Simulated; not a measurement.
Consider the formal loss of a carbene: `CCB(C)[SiH3]` → `CB(C)[SiH3]` + `[CH2]` (triplet).

Gas-phase electronic energies from the program, PBE0-D4/def2-TZVP geometries. CCSD(T)/CBS is the MP2 limit (def2-TZVPP, def2-QZVPP) plus CCSD(T) − MP2 in def2-TZVPP, frozen cores. This one scheme is used for every species. Functionals use def2-TZVPP. B3LYP here is the variant with VWN-RPA as its local correlation; programs differ in this. Triplets are unrestricted, without spin–orbit coupling. One conformer a species, not always the lowest.

```tsv
level	ΔE (eV)	difference from CCSD(T)/CBS
r2SCAN-D4	4.14	-0.27
PBE0-D4	4.37	-0.04
B3LYP-D4	4.31	-0.10
ωB97X-V	4.50	0.09
ωB97M-V	4.41	0.00
PBE0	4.30	-0.11
B3LYP	4.19	-0.22
HF/def2-TZVPP	2.85	-1.56
MP2/def2-TZVPP	4.43	0.02
SCS-MP2/def2-TZVPP	4.44	0.03
CCSD/def2-TZVPP	4.18	-0.23
CCSD(T)/def2-TZVPP	4.30	-0.11
HF/def2-QZVPP	2.85	-1.56
MP2/def2-QZVPP	4.50	0.09
HF/CBS(def2)	2.85	-1.56
CCSD/CBS(def2)	4.29	-0.12
CCSD(T)/CBS	4.41	0
```

Largest T1 diagnostic among the species: 0.011.

From PBE to PBE0 (25 % exact exchange), in def2-TZVPP and without D4, ΔE moves by −0.07 eV. In def2-TZVPP, CCSD(T) changes the Hartree–Fock value by +1.44 eV (the triples alone add +0.12 eV) and MP2 changes it by +1.58 eV. The D4 term adds +0.13 eV with B3LYP and +0.07 eV with PBE0; it sums over pairs of atoms, weighted by their polarisabilities, and B3LYP, whose exchange is more repulsive, gets the larger term.

CCSD(T)/CBS has its own doubt, a few kJ/mol and more with outer-core shells, so smaller differences from it don't rank the levels.

Wall-clock times of runs on species here (3 to 16 atoms): PBE0-D4/def2-TZVPP single point (3 runs), 0.5 to 4.4 s each on 2 to 4 threads; B97M-V/def2-TZVPP single point (2 runs), 1.1 to 7 s each on 2 to 4 threads; MP2/def2-QZVPP single point (2 runs), 18 to 46 s each on 4 threads; CCSD(T)/def2-TZVPP single point (3 runs), 1 s to 10 min each on 2 to 4 threads. They ran on various AMD EPYC, Arm Neoverse and Intel Xeon processors. The hosts were shared with other jobs. The program was a development build.
